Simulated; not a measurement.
Calculated with an electronic-structure code (gas phase, PBE0-D4/def2-TZVP geometries, no zero-point term in ΔE). CCSD(T)/CBS adds triple-zeta CCSD(T) − MP2 to the extrapolated MP2 energy (def2 sets, frozen cores). This one scheme is used for every species. Functionals use def2-TZVPP. Open shells (•) are unrestricted, without spin–orbit coupling. Each species was taken in one conformer, which may not be the lowest.

Reaction (homolysis of the C–Si bond): `C[SiH2][SiH](C)F` → `[CH3]`• + `C[SiH](F)[SiH2]`•

`C[SiH2][SiH](C)F`:

Cartesian coordinates in Å:
```
C 0.846 -1.800 -1.615
Si -0.464 -0.699 -0.846
Si 0.407 0.634 0.877
C -0.833 1.826 1.587
F 1.649 1.477 0.284
H 1.657 -1.198 -2.030
H 1.272 -2.474 -0.868
H 0.422 -2.406 -2.419
H -1.565 -1.525 -0.267
H -1.076 0.182 -1.883
H 0.965 -0.220 1.966
H -0.375 2.447 2.361
H -1.240 2.481 0.814
H -1.664 1.276 2.039
```

`[CH3]`•:

Z-matrix (Å, degrees):
```
C
H 1 1.080
H 1 1.080 2 120.0
H 1 1.080 2 120.0 3 180.0
```

`C[SiH](F)[SiH2]`•:

```xyz
10

C     0.902   -0.010    1.188
Si   -0.718   -0.262    0.309
F    -1.164   -1.791    0.532
Si   -0.643    0.143   -1.987
H     1.216    1.034    1.109
H     0.802   -0.260    2.248
H     1.686   -0.636    0.756
H    -1.778    0.599    0.899
H    -0.850    1.573   -2.349
H     0.548   -0.390   -2.705
```

CCSD(T)/CBS gives +3.88 eV.

**Question.** Another level gave +3.93 eV. Which?
A. ωB97M-V/def2-TZVPP
B. RPA@PBE/def2-TZVPP
C. LDA (SPW92)/def2-TZVPP
D. BHLYP/def2-TZVPP

**Answer.** A. ωB97M-V 3.93, LDA (SPW92) 4.36, BHLYP 3.58, RPA@PBE/def2-TZVPP 3.67 eV.

Largest T1 diagnostic among the species: 0.013.

Leaving LDA and LC-ωPBE aside and taking each functional with its dispersion term where it has one, the values, not all of them listed here, spread over 0.39 eV, from r2SCAN0-D4 to ωB97X-V. LDA lies +0.66 eV from PBE without D4, its usual overbinding. The D4 term adds +0.10 eV with B3LYP and +0.06 eV with PBE0; it sums over pairs of atoms, weighted by their polarisabilities, and B3LYP, whose exchange is more repulsive, gets the larger term.

CCSD(T)/CBS has its own doubt, a few kJ/mol and more with outer-core shells, so smaller differences from it don't rank the levels.

B3LYP here is the variant with VWN-RPA as its local correlation; programs differ in this.

Wall-clock times of runs on species here (4 to 14 atoms): PBE0-D4/def2-TZVPP single point (3 runs), 0.35 to 3.4 s each; r2SCAN0-D4/def2-TZVPP single point (3 runs), 0.85 to 6 s each; wB97X-V/def2-TZVPP single point (3 runs), 1.1 to 8.5 s each; wB97M-V/def2-TZVPP single point (3 runs), 1.4 to 11 s each; PBE0-D4/def2-TZVP relaxation (3 runs), 1.4 to 36 s each; CCSD(T)/def2-TZVPP single point (3 runs), 1.1 s to 9 min each. They ran on 2 to 4 threads of AMD EPYC 7B13 or AMD EPYC 9R45 (where recorded). Some hosts were shared, so the times are rough. The program was a development build.
